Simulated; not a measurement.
Input (PBE0/def2-TZVP):

Input:
```yaml
crystal:
  periodic: [false, false, false]
  atoms:
    - {symbol: Y, position_ang: [-0.00000000, -0.00000000, -0.38613944]}
    - {symbol: O, position_ang: [0.00000000, 0.00000000, 1.56699291]}
    - {symbol: H, position_ang: [0.00000000, 0.00000000, 2.52349477]}
basis:
  gaussian:
    orbitals: def2-TZVP
hamiltonian:
  xc: {name: PBE0}
relax: {f_tol: 0.003, max_steps: 100}
```

Output:

```
Functional definition: PBE0
integrals: 0.02 GiB planned
577 factors; their error is unknown
mean field: 0.17 GiB planned
mean field evaluation 1: about -3097.4494 eV, gradient 6.4e1 eV
mean field evaluation 2: about -3019.3229 eV, gradient 1.9e2 eV
mean field evaluation 4: about -3104.6353 eV, gradient 5.4e0 eV
mean field evaluation 8: about -3104.7441 eV, gradient 1.8e-1 eV
mean field evaluation 16: about -3104.7441 eV, gradient 2.6e-5 eV
mean field -3104.74411969 eV, -114.0972419274 hartree, gradient 2.6e-5 eV, S^2 0.000000; 0 other end points of the search recorded, 0 dependent functions left out
the calculation of the forces begins
reference -3104.74414728 eV, -114.0972429415 hartree; 10, 10 occupied and 67, 67 virtual orbitals, 577 factors
relax step   1: F+E_penalty+E_count = -3104.74411969 eV  Δ(F+E_penalty+E_count) = +0.000e0 eV  max|allowed force component| = 3.690e-1 eV/Å  Δτ_max = 0.0000 Å  (27 SCF iters, accepted)
these checks for a lower state are left out or cut short: starts, cluster_reference, orbital_swaps, neighbouring_geometries, increment
integrals: 0.02 GiB planned
577 factors; their error is unknown
mean field: 0.17 GiB planned
mean field -3104.74715727 eV, -114.0973535566 hartree, gradient 6.3e-6 eV, S^2 0.000000; 0 other end points of the search recorded, 0 dependent functions left out
the calculation of the forces begins
reference -3104.74718486 eV, -114.0973545705 hartree; 10, 10 occupied and 67, 67 virtual orbitals, 577 factors
relax step   2: F+E_penalty+E_count = -3104.74715727 eV  Δ(F+E_penalty+E_count) = -3.038e-3 eV  max|allowed force component| = 2.316e-2 eV/Å  Δτ_max = 0.0107 Å  (33 SCF iters, accepted)
these checks for a lower state are left out or cut short: starts, cluster_reference, orbital_swaps, neighbouring_geometries, increment
integrals: 0.02 GiB planned
577 factors; their error is unknown
mean field: 0.17 GiB planned
mean field -3104.74716278 eV, -114.0973537588 hartree, gradient 9.5e-6 eV, S^2 0.000000; 0 other end points of the search recorded, 0 dependent functions left out
the calculation of the forces begins
reference -3104.74719037 eV, -114.0973547727 hartree; 10, 10 occupied and 67, 67 virtual orbitals, 577 factors
relax step   3: F+E_penalty+E_count = -3104.74716278 eV  Δ(F+E_penalty+E_count) = -5.503e-6 eV  max|allowed force component| = 2.884e-3 eV/Å  Δτ_max = 0.0003 Å  (24 SCF iters, accepted)
integrals: 0.02 GiB planned
577 factors; their error is unknown
mean field: 0.17 GiB planned
mean field evaluation 32: about -3104.7225 eV, gradient 1.6e-1 eV
mean field -3104.74716278 eV, -114.0973537588 hartree, gradient 9.4e-6 eV, S^2 0.000000; 1 other end points of the search recorded, 0 dependent functions left out
the calculation of the forces begins
reference -3104.74719037 eV, -114.0973547727 hartree; 10, 10 occupied and 67, 67 virtual orbitals, 577 factors
Total energy: -3104.74719037 eV, -114.0973547727 hartree
Atom 0 at     0.000000    -0.000000    -0.375114 Å, force    -0.000000    -0.000000    -0.000425 eV/Å
Atom 1 at    -0.000000     0.000000     1.562765 Å, force     0.000000     0.000000     0.002884 eV/Å
Atom 2 at     0.000000    -0.000000     2.516697 Å, force    -0.000000    -0.000000    -0.002459 eV/Å
Dipole moment:    -0.000000     0.000000     0.140715 e Å
```
